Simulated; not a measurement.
Reaction (cleavage of the Ga–Si bond): `[SiH3][Ga]([Cl])[Cl]` + `O=C/C=C\O` → `[Cl][Ga-]1([Cl])[O]C=CC=[O+]1` + SiH₄

Isolated molecules relaxed with PBE0-D4/def2-TZVP; ΔE leaves out vibrations. CBS: MP2 limit from def2 TZ/QZ plus the TZ coupled-cluster correction, frozen cores. This one scheme is used for every species. Functionals use def2-TZVPP. For Ga outer-core shells are correlated without core-valence functions, which leaves a few kJ/mol of doubt a bond. Scalar relativity is left out up to krypton. One conformer a species, not always the lowest.

`[SiH3][Ga]([Cl])[Cl]`:

Z-matrix (Å, degrees):
```
Si
Ga 1 2.395
H 1 1.485 2 108.3
H 1 1.483 2 110.0 3 -120.5
H 1 1.485 2 108.5 3 118.9
Cl 2 2.143 1 122.4 3 -61.4
Cl 2 2.141 1 124.2 3 118.4
```

`O=C/C=C\O`:

Z-matrix (Å, degrees):
```
C
C 1 1.428
O 1 1.235 2 123.3
H 1 1.103 2 117.8 3 -180.0
C 2 1.361 1 118.6 3 0.0
H 2 1.080 1 120.8 3 -180.0
O 5 1.306 2 123.5 1 -0.0
H 5 1.088 2 122.4 1 180.0
H 7 1.010 5 105.2 2 -0.0
```

`[Cl][Ga-]1([Cl])[O]C=CC=[O+]1`:

Z-matrix (Å, degrees):
```
Ga
O 1 1.909
Cl 1 2.132 2 109.2
O 1 1.909 2 96.0 3 112.8
Cl 1 2.132 2 109.2 3 -134.4
C 2 1.268 1 123.1 3 -112.7
C 4 1.267 1 123.1 2 -0.1
C 6 1.389 2 127.1 1 -0.1
H 6 1.094 2 114.8 1 180.0
H 7 1.094 4 114.8 1 -179.9
H 8 1.081 6 118.3 2 -180.0
```

SiH₄:

```xyz
5

Si    0.000    0.000    0.000
H     0.370    1.186    0.812
H     0.896   -0.091   -1.180
H    -1.407    0.132   -0.456
H     0.140   -1.227    0.823
```

| species | r2SCAN-D4 energy (Eh) |
| --- | --- |
| `[SiH3][Ga]([Cl])[Cl]` | -3136.60903 |
| `O=C/C=C\O` | -267.12762 |
| `[Cl][Ga-]1([Cl])[O]C=CC=[O+]1` | -3111.93064 |
| SiH₄ | -291.85455 |

Problem. Work out ΔE.

Solution. ΔE = (-3111.93064) + (-291.85455) − (-3136.60903) − (-267.12762) = -0.04854 Eh = -127.4 kJ/mol. CCSD(T)/CBS gives -131.0 kJ/mol.

Largest T1 diagnostic among the species: 0.018.

Leaving LDA and LC-ωPBE aside and taking each functional with its dispersion term where it has one, the values, not all of them listed here, spread over 51.0 kJ/mol, from BHLYP-D4 to PBE-D4. LDA lies −8.6 kJ/mol from PBE without D4. From r2SCAN to r2SCAN0 (25 % exact exchange), in def2-TZVPP and without D4, ΔE moves by −7.5 kJ/mol.

Wall-clock times of runs on species here (5 to 11 atoms): BHLYP-D4/def2-TZVPP single point (4 runs), 0.5 to 5.5 s each on 2 to 3 threads, plus one NVIDIA H100 GPU for one of the runs; PBE0-D4/def2-TZVPP single point (4 runs), 0.45 to 5 s each on 2 to 3 threads, plus one NVIDIA H100 GPU for one of the runs; PBE0-D4/def2-TZVP relaxation (4 runs), 2 to 21 s each on 2 to 3 threads, plus one NVIDIA H100 GPU for 2 of the runs; PBE0-D4/def2-TZVP vibrational analysis (4 runs), 9 s to 3 min each on 2 to 3 threads, plus one NVIDIA H100 GPU for 2 of the runs. The processor was AMD EPYC 7R13 (where recorded). Some hosts and some GPUs were shared with other jobs. The program was a development build.
